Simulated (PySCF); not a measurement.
Choosing a molecule for a target property.

All species are isolated and taken at one optimised geometry (atoms past krypton carry core potentials, spin–orbit coupling is left out). Electronic properties by PySCF.

The conformers computed, where there is a choice (atom-mapped SMILES and torsion angles):
- `[CH2:1]=[CH:2][n:3]1[n:4][cH:5][c:6]([SiH3:7])[n:8]1`: C1–C2–N3–N4 0°
- `[SiH3:1][GeH2:2][PH2:3]`: H–P3–Ge2–Si1 -162°, H–P3–Ge2–Si1 -69°
- `[CH3:1][CH:2]([CH3:3])[O:4][BH:5][N:6]([CH3:7])[CH3:8]`: C1–C2–O4–B5 -96°, C2–O4–B5–N6 176°, O4–B5–N6–C7 179°
- `[CH3:1][n+:2]1[cH:3][o:4][cH:5][c:6]1[CH:7]1[CH2:8][CH2:9]1`: C5–C6–C7–C8 40°
- `[CH3:1][O:2][c:3]1[cH:4][cH:5][cH:6][c:7]([NH3+:8])[cH:9]1`: C1–O2–C3–C4 0°

(1) Wanted: dipole moment below 0.5 D (wB97X-D/def2-SVPD) and lowest triplet excitation (Tamm–Dancoff) above 5.6 eV (TDA wB97X-D/def2-SVPD), at PBE0-D3(BJ)/def2-SVP geometries. Which candidate meets both?
A. `C=Cn1ncc([SiH3])n1`
B. `CC(C)OBN(C)C`
C. `Fc1cnn[nH]1`
D. `[SiH3][GeH2][PH2]`

(2) Wanted: lowest singlet excitation between 6 eV and 6.5 eV (TDDFT wB97X-D/def2-SVPD) and static isotropic polarisability above 81 au (wB97X-D/def2-SVPD), at PBE0-D3(BJ)/def2-SVP geometries. Which candidate meets both?
A. `C[N+]1=COC=C1C1CC1`
B. `Fc1cnn[nH]1`
C. `C(C)(OBN(C)C)C`
D. `[SiH3][GeH2][PH2]`
E. `[H][Sn]([H])([CH3])[CH]=C`
F. `n1c(cnn1C=C)[SiH3]`

(3) Wanted: smallest rotational constant above 2 GHz (PBE0-D3(BJ)/def2-SVP) and electronic spatial extent ⟨r²⟩ about the centre of nuclear charge below 1450 bohr² (wB97X-D/def2-SVPD), at PBE0-D3(BJ)/def2-SVP geometries. Which candidate meets both?
A. `[SiH3][GeH2][PH2]`
B. `CC(C)OBN(C)C`
C. `Fc1cnn[nH]1`
D. `C=Cn1ncc([SiH3])n1`

(4) Wanted: HOMO–LUMO gap below 9.4 eV (wB97X-D/def2-SVPD) and HOMO energy below -11 eV (wB97X-D/def2-SVPD), at PBE0-D3(BJ)/def2-SVP geometries. Which candidate meets both?
A. `COc1cccc([NH3+])c1`
B. `[H][Sn]([H])([CH3])[CH]=C`
C. `[SiH3][GeH2][PH2]`
D. `C=CN1N=CC([SiH3])=N1`
E. `C[n+]1cocc1C1CC1`
F. `FC1=CN=NN1`

Results:

(1) B. Computed values:
| species | dipole moment | lowest triplet excitation (Tamm–Dancoff) |
| --- | --- | --- |
| CC(C)OBN(C)C | 0.14 D | 5.81 eV |
| C=Cn1ncc([SiH3])n1 | 0.34 D | 3.67 eV |
| [SiH3][GeH2][PH2] | 0.75 D | 5.45 eV |
| Fc1cnn[nH]1 | 3.27 D | 4.74 eV |

(2) D. Computed values:
```csv
species,lowest singlet excitation,static isotropic polarisability
n1c(cnn1C=C)[SiH3],5.36 eV,100.2 au
C[N+]1=COC=C1C1CC1,5.49 eV,82.8 au
Fc1cnn[nH]1,5.81 eV,42.3 au
[H][Sn]([H])([CH3])[CH]=C,6.21 eV,79.8 au
[SiH3][GeH2][PH2],6.41 eV,93.3 au
C(C)(OBN(C)C)C,6.55 eV,91.1 au
```

(3) C. Computed values:
```csv
species,smallest rotational constant,electronic spatial extent ⟨r²⟩ about the centre of nuclear charge
C=Cn1ncc([SiH3])n1,0.808 GHz,1398 bohr²
CC(C)OBN(C)C,0.858 GHz,1493 bohr²
[SiH3][GeH2][PH2],1.594 GHz,761 bohr²
Fc1cnn[nH]1,2.686 GHz,421 bohr²
```

(4) A. Computed values:
| species | HOMO–LUMO gap | HOMO energy |
| --- | --- | --- |
| COc1cccc([NH3+])c1 | 9.20 eV | -12.28 eV |
| C=CN1N=CC([SiH3])=N1 | 9.31 eV | -8.94 eV |
| C[n+]1cocc1C1CC1 | 9.50 eV | -13.50 eV |
| [SiH3][GeH2][PH2] | 10.58 eV | -9.30 eV |
| [H][Sn]([H])([CH3])[CH]=C | 10.98 eV | -9.61 eV |
| FC1=CN=NN1 | 11.21 eV | -9.71 eV |

Wall time of the runs with 8 to 22 atoms in the input: PBE0-D3(BJ)/def2-SVP geometry optimisation (4 runs), 18 s to 2.4 min each; TDDFT wB97X-D/def2-SVPD (7 runs), 29 s to 5.7 min each. They ran on one thread of various Arm Neoverse processors (where recorded). Each time covers all that its run computed. Some hosts were shared, so the times are rough.
